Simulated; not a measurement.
C2H3FGe, SMILES `C=[CH][Ge][F]` (lower singlet) (charge 0, multiplicity 1). This singlet lies 2.12 eV below the relaxed triplet at the level frozen-core SC-NEVPT2@CASSCF(2e,2o)/cc-pVTZ.

Cartesian coordinates (Å):
```xyz
7

C     -1.1476    -0.3174    -0.1976
C      0.0290     0.0592     0.3115
Ge     1.5605     0.2327    -0.9276
F      2.7542     0.7315     0.2941
H     -1.2684    -0.5241    -1.2592
H     -2.0447    -0.4402     0.4021
H      0.1170     0.2583     1.3766
```
Charge 0, spin multiplicity 1.

Q: Give the natural occupations of the active orbitals, the CASSCF energy and the corrected energy for frozen-core SC-NEVPT2@CASSCF(2e,2o)/cc-pVTZ // B3LYP-D3(BJ)/def2-TZVP run with an electronic-structure code.

A: 
natural occupations: 1.92, 0.08
CASSCF energy: -2252.4163 Ha
corrected energy: -2253.1340 Ha
